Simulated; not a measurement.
Species: Ge29H27(F)9 nanodot, groups spread as far apart as possible, charge 0, multiplicity 1, gas phase. Level: PBE-D3(BJ)/def2-SVP.  1 Ha = 27.2114 eV.

```
state (all at the geometry of the parent)  total energy (Ha)
-----------------------------------------  -----------------
parent, N electrons                             -61130.93220
N − 1 electrons                                 -61130.65138
N + 1 electrons                                 -61131.01083
```

The Kohn–Sham HOMO–LUMO gap of the parent is 2.89 eV, and the atom farthest from the centroid lies 6.1 Å from it.

Question: Work out the vertical ionisation energy, the vertical electron affinity and the fundamental gap. Read what the fundamental gap exceeds the Kohn–Sham gap by as a charging energy e²/C, and give C and the radius of a conducting sphere of that capacitance.

Answer: IE = E(N − 1) − E(N) = 0.28082 Ha = 7.64 eV. EA = E(N) − E(N + 1) = 0.07863 Ha = 2.14 eV. Both are measured against an electron at rest far away. Fundamental gap IE − EA = 5.50 eV. The basis has no diffuse functions, which puts the anion too high, so the affinity is too small and the gap too large. Charging energy U = 5.50 − 2.89 = 2.61 eV. C = e²/U = 0.1602 aF·eV / 2.61 eV = 0.061 aF. A sphere has C = 4πε₀R, so R = 14.40 eV·Å / U = 5.5 Å, against 6.1 Å to the farthest nucleus. The reading is a model: it holds as far as a semilocal functional adds the electron as a classical charge, and a dielectric around the species lowers U.
